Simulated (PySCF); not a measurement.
**Quadrupole couplings in `[F][Hf]([F])([F])([F])(<-[PH3])<-[PH3]`, F₄H₆HfP₂**

Cartesian coordinates in Å; atom numbers follow the order of the lines, from 1:
```xyz
13

Hf   -0.032   -0.141   -0.001
P     0.039    0.066    2.875
H     0.805    1.142    3.387
H     0.715   -0.995    3.527
H    -1.088    0.168    3.729
P    -0.090   -0.008   -2.870
H     1.009    0.673   -3.452
H    -1.135    0.763   -3.436
H    -0.140   -1.130   -3.734
F     1.808   -0.138    0.650
F    -1.906   -0.172    0.502
F     0.003    1.718   -0.593
F     0.041   -1.999   -0.561
```

Calculated values (PySCF integrals, density fitting): field gradients with picture change, PBE0/pcSseg-1 (x2c-TZVPall-2c with s functions decontracted on Hf, pcSseg-1 with s functions decontracted on P), spin–orbit X2C-1e with SNSO screening, isolated molecule, Gaussian nuclear model, PBE0-D3(BJ)/def2-SVP geometry.

Quadrupole moments (barn): 177Hf 3.37. Density functionals give field gradients at transition metals only roughly, most of all for d10 centres.

Task: Give Vzz, the asymmetry η and eQq/h.

Result: 
```json
{"nucleus": "177Hf", "atoms": "Hf1", "Vzz (au)": "5.536", "η": "0.01", "eQq/h (MHz)": "4383.8"}
```

Task: What do the heavy atoms' gradients become without picture change?

Result: 
| atoms | with picture change | without |
| --- | --- | --- |
| Hf1 | 5.536 | 5.971 |

Vzz in au. Without picture change the untransformed operator acts on decoupled orbitals, whose amplitude near the nucleus is too large.

Timing: the PySCF run behind this (13 atoms in its input) took 11 min of wall time on one thread of Arm Neoverse V1, with a peak memory of 2.1 GiB. The host was shared with other jobs, which can slow a run.
